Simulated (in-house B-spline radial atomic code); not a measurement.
Radial electron density of Sg5+, [Rn] 5f14 6d1. Level of theory: scalar-relativistic (X2C) r2SCAN0, spin-polarised, spherical fractional occupations, exact exchange averaged over the configuration, Fermi nucleus of rms radius 5.96664 fm; calculated with an all-electron radial atomic-structure program (B-spline basis).

One-electron X2C: radii and densities carry no picture-change correction, so inner-shell <1/r> comes out high (for 1s by about 2 % at Z = 33, 5 % at 54, 10 % at 75, 30 % at 118) and <r> low.

Columns: r (bohr), 4πr²n(r) (electrons per bohr), bar.

```
0.000189    16.62 ###
0.000235    21.22 ####
0.000294    26.94 #####
0.000367    33.77 #######
0.000458    41.94 ########
0.000571     51.6 ##########
0.000713    63.03 #############
 0.00089    76.23 ###############
 0.00111    91.15 ##################
 0.00139    107.9 ######################
 0.00173    125.2 #########################
 0.00216    142.9 #############################
  0.0027    159.5 ################################
 0.00336    172.7 ###################################
  0.0042    180.9 #####################################
 0.00524    182.1 #####################################
 0.00654    175.4 ####################################
 0.00816    162.4 #################################
  0.0102    147.4 ##############################
  0.0127    138.4 ############################
  0.0159    143.4 #############################
  0.0198      165 #################################
  0.0247    195.9 ########################################
  0.0308    217.4 ############################################
  0.0385    212.3 ###########################################
  0.0481    185.6 ######################################
    0.06    169.7 ##################################
  0.0749    188.3 ######################################
  0.0934    214.3 ###########################################
   0.117    197.5 ########################################
   0.146    152.6 ###############################
   0.182    144.8 #############################
   0.227    164.3 #################################
   0.283    140.8 ############################
   0.353    85.59 #################
   0.441     62.2 #############
    0.55    63.65 #############
   0.686    53.67 ###########
   0.857     36.2 #######
    1.07    23.16 #####
    1.33    13.67 ###
    1.67    6.071 #
    2.08    1.976 
    2.59   0.4586 
    3.24  0.07415 
    4.04 0.008027 
    5.04 0.0004453 
     6.3 9.208e-06
```

On this grid the curve has 5 maxima, near 0.00524, 0.0308, 0.0934, 0.227, 0.55 bohr.

The 5f down radial function P(r) = rR(r), positive near the nucleus:

| r (bohr) | P |
| --- | --- |
| 0.0159 | 0.00203 |
| 0.0247 | 0.008805 |
| 0.0385 | 0.03499 |
| 0.06 | 0.119 |
| 0.0934 | 0.3185 |
| 0.146 | 0.5949 |
| 0.227 | 0.5803 |
| 0.353 | -0.1305 |
| 0.55 | -1.033 |
| 0.857 | -1.106 |
| 1.33 | -0.5726 |
| 2.08 | -0.1468 |
| 3.24 | -0.01432 |

The calculation behind this took 0.9 s on one thread (processor not recorded).
